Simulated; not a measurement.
Molecule: Be2H2 (charge 0, singlet). SMILES: [BeH][BeH]
Structure (B3LYP-D3(BJ)/def2-TZVP minimum search):
```xyz
4

H      0.0000     0.0000    -2.3848
Be     0.0000     0.0000    -1.0462
Be     0.0000     0.0000     1.0462
H      0.0000     0.0000     2.3848
```

Property: vertical electron affinity (to the doublet state of charge -1; a negative value means that the extra electron is unbound and the number depends on the basis; each state is the SCF solution reached for its spin), in eV. Correlated levels leave the core frozen unless marked. UHF or UKS for open shells. No spin-orbit coupling. No relativistic terms. Anions need diffuse functions: def2-D sets add few. 

```csv
level,program,vertical electron affinity (eV)
PBE0/def2-TZVPD,unnamed code,…
wB97X/def2-TZVPD,unnamed code,0.10
CCSD/def2-TZVPPD,unnamed code,0.06
```

Question: Complete the blanks.

Answer: 
- PBE0/def2-TZVPD, vertical electron affinity (eV): 0.39
